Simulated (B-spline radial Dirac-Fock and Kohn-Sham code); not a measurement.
Photoemission from Pu at Mg Kα (1253.6 eV), detector at θ = 30°, φ = 0°

System: the Pu atom, [Rn] 5f6 7s2. Level of theory: Dirac-Hartree-Slater photoionisation with a Latter tail; cross sections with all multipoles, angular parameters from the dipole term and its interference with E2; an atomic code on a B-spline grid. Thresholds are tabulated edges, those marked * orbital energies of the model. For linearly polarised light dσ/dΩ = σ/(4π) [1 + β P₂(cos θ) + (δ + γ cos²θ) sin θ cos φ], with θ from the polarisation vector and φ the angle between the beam and the projection of the electron momentum on the plane normal to the polarisation. The dipole factor is 1 + βP₂ and the non-dipole term is the rest of the bracket. Open shells are filled statistically over j.

```tsv
subshell	threshold (eV)	σ (kb)	β	γ	δ	dipole factor	non-dipole term	dσ/dΩ (kb/sr)
4p3/2	1123.0	136	0.00	-0.16	0.189	0.997	+0.036	11.2
4d3/2	846.0	187	0.15	0.12	0.157	1.096	+0.122	18.1
4d5/2	798.0	296	0.56	0.23	0.108	1.349	+0.139	35.1
4f5/2	436.0	502	0.79	-0.03	0.035	1.494	+0.007	59.9
4f7/2	424.0	645	0.82	-0.03	0.037	1.515	+0.009	78.2
5s	350.0	13.3	1.52	0.68	0.003	1.953	+0.258	2.35
5p1/2	283.0	11.1	1.13	0.64	0.010	1.707	+0.245	1.73
5p3/2	213.0	41.9	1.15	0.35	0.012	1.719	+0.139	6.19
5d3/2	113.0	44.2	0.90	0.15	0.005	1.561	+0.059	5.70
5d5/2	102.0	66.2	1.18	0.11	0.003	1.741	+0.044	9.40
5f5/2	6.74*	16.6	1.02	0.02	0.035	1.635	+0.025	2.19
5f7/2	5.56*	20.6	1.03	0.02	0.036	1.647	+0.027	2.75
6s	52.59*	3.00	1.58	0.62	0.001	1.985	+0.234	0.529
6p1/2	33.38*	2.14	1.28	0.61	-0.005	1.800	+0.227	0.346
6p3/2	22.85*	6.72	1.24	0.33	0.003	1.774	+0.126	1.02
7s	5.21*	0.260	1.58	0.61	0.001	1.990	+0.230	0.0459
```

Values without a named source are computed, but for edge energies of neutral atoms, which are taken from tables.
